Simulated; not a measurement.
Coupled-cluster diagnostics for Sb₂As⁺.

Geometry of the singlet (PBE-D4/def2-TZVP):

```xyz
3

As    0.274   -0.470    0.305
Sb    0.672   -0.540   -2.072
Sb   -0.946    1.010    1.767
```

In the def2 sets Sb takes a core potential; there is no spin–orbit coupling. Correlated methods freeze 17 core orbitals; core or outer-core shells of As, Sb are correlated, in sets that lack core-valence functions. Another isomer (singlet) lies 2.35 eV lower at PBE0-D4/def2-TZVP; other spin states weren't run for this one.

Problem. Estimate the CCSD(T) correlation energy, the shares of MP2 and (T), T1 and the reference's ⟨S²⟩ for: charge 1, singlet, own geometry in def2-TZVPP; and the rough time on 4 threads of Intel Xeon on a shared host.

Solution. 
| state | basis | correlation (eV) | MP2 share (%) | (T) share (%) | T1 | ⟨S²⟩ (pure) | wall time | remarks |
| --- | --- | --- | --- | --- | --- | --- | --- | --- |
| charge 1, singlet, own geometry | def2-TZVPP | -24.986 | 97.8 | 4.6 | 0.029 | 0.00 (0.00) | 4.1 min | large T1, restricted SCF unstable |
Customary marks for T1 are 0.02 (closed shells), 0.045 (open shells) and about 0.05 (3d metals). T1 exceeds 0.02 in 1 of 1 rows and 0.045 in 0; the higher it lies, the less the single-reference result can be trusted.
